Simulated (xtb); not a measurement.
H₃Si₂, charge +1, singlet, from a rough starting geometry (a state made from the parent by changing its charge); GFN2-xTB (xtb).

Here is a job for xtb.
```
$ xtb mol.xyz --gfn 2 --chrg 1 --opt vtight --json

# file mol.xyz
5

Si     1.40381082    -0.95547384     0.08377145
Si    -0.62531464     0.15267864    -0.02059663
H      2.38369457     0.20251598    -0.08319753
H     -1.43095725     1.45572842    -0.05389169
H     -1.74765121    -0.82657152     0.04211375
```

Predict the main parts of the log of this xtb run.


```
   ID    Z sym.   atoms
    1   14 Si     1, 2
    2    1 H      3-5

           -------------------------------------------------
          |                Calculation Setup                |
           -------------------------------------------------

           -------------------------------------------------
          |                 G F N 2 - x T B                 |
           -------------------------------------------------

          ...................................................
          :                      SETUP                      :
          :.................................................:
          :  # basis functions                  23          :
          :  # atomic orbitals                  21          :
          :  # shells                            9          :
          :  # electrons                        10          :
          :  max. iterations                   250          :
          :  Hamiltonian                  GFN2-xTB          :
          :  restarted?                      false          :
          :  GBSA solvation                  false          :
          :  PC potential                    false          :
          :  electronic temp.          300.0000000     K    :
          :  accuracy                    1.0000000          :
          :  -> integral cutoff          0.2500000E+02      :
          :  -> integral neglect         0.1000000E-07      :
          :  -> SCF convergence          0.1000000E-05 Eh   :
          :  -> wf. convergence          0.1000000E-03 e    :
          :  Broyden damping             0.4000000          :
          :  net charge                          1          :
          :  unpaired electrons                  0          :
          ...................................................

 iter      E             dE          RMSdq      gap      omega  full diag
   1     -4.4894142 -0.448941E+01  0.223E+01    1.37       0.0  T
   2     -4.5201522 -0.307380E-01  0.166E+01    1.23       1.0  T
   3     -4.4435675  0.765847E-01  0.831E+00    1.29       1.0  T
   4     -4.5282582 -0.846907E-01  0.213E+00    1.38       1.0  T
   5     -4.5320177 -0.375948E-02  0.879E-01    1.64       1.0  T
   6     -4.5325452 -0.527476E-03  0.533E-01    1.58       1.0  T
   7     -4.5326771 -0.131928E-03  0.153E-01    1.63       1.0  T
   8     -4.5326799 -0.283988E-05  0.348E-02    1.62       1.3  T
   9     -4.5326807 -0.790764E-06  0.128E-02    1.62       3.5  T
[...]
 * total energy  :    -4.5087206 Eh     change       -0.5867607E-03 Eh
 * total energy  :    -4.5087647 Eh     change       -0.4416174E-04 Eh
 * total energy  :    -4.5087821 Eh     change       -0.1736169E-04 Eh
 * total energy  :    -4.5087814 Eh     change        0.6593722E-06 Eh
 * total energy  :    -4.5087827 Eh     change       -0.1228596E-05 Eh
 * total energy  :    -4.5087828 Eh     change       -0.1555311E-06 Eh
 * total energy  :    -4.5087830 Eh     change       -0.1618175E-06 Eh
 * total energy  :    -4.5087836 Eh     change       -0.6567245E-06 Eh
 * total energy  :    -4.5087843 Eh     change       -0.6927313E-06 Eh
 * total energy  :    -4.5087848 Eh     change       -0.5024616E-06 Eh
 * total energy  :    -4.5087851 Eh     change       -0.2967501E-06 Eh
 * total energy  :    -4.5087852 Eh     change       -0.6684251E-07 Eh
   *** GEOMETRY OPTIMIZATION CONVERGED AFTER 15 ITERATIONS ***
         :: total energy              -4.508785193006 Eh    ::
[...]
       ...                                ...                  ...
        21                          0.9583779              26.0788
      -------------------------------------------------------------
                  HL-Gap            0.0597652 Eh            1.6263 eV
             Fermi-level           -0.5256159 Eh          -14.3027 eV

     #   Z          covCN         q      C6AA      α(0)
     1  14 Si       1.851     0.473   180.741    28.570
     2  14 Si       2.772     0.439   177.205    29.230
     3   1 H        0.907     0.019     2.748     2.593
     4   1 H        0.912     0.074     2.040     2.234
     5   1 H        0.916    -0.006     3.167     2.784

 Mol. C6AA /au·bohr⁶  :        989.122682
 Mol. C8AA /au·bohr⁸  :      58825.736851
 Mol. α(0) /au        :         65.410946

Wiberg/Mayer (AO) data.
largest (>0.10) Wiberg bond orders for each atom

 ---------------------------------------------------------------------------
     #   Z sym  total        # sym  WBO       # sym  WBO       # sym  WBO
 ---------------------------------------------------------------------------
     1  14 Si   2.361 --     2 Si   1.319     3 H    0.923
     2  14 Si   3.205 --     1 Si   1.319     5 H    0.923     4 H    0.891
     3   1 H    1.000 --     1 Si   0.923
     4   1 H    0.994 --     2 Si   0.891
     5   1 H    1.000 --     2 Si   0.923
 ---------------------------------------------------------------------------

Topologies differ in total number of bonds
Writing topology from bond orders to xtbtopo.mol

molecular dipole:
                 x           y           z       tot (Debye)
 q only:        0.633      -0.489       0.040
   full:        0.714      -0.434       0.033       2.125
molecular quadrupole (traceless):
                xx          xy          yy          xz          yz          zz
 q only:        3.681      -4.404      -0.277       0.281      -0.219      -3.404
  q+dip:        5.373      -4.503       0.104       0.201      -0.451      -5.477
   full:        2.520      -3.067      -3.714       0.254       0.572       1.193

optimized geometry written to: xtbopt.xyz

           -------------------------------------------------
          | TOTAL ENERGY               -4.508785193006 Eh   |
          | GRADIENT NORM               0.000069163786 Eh/α |
          | HOMO-LUMO GAP               1.626295050962 eV   |
           -------------------------------------------------

normal termination of xtb
```
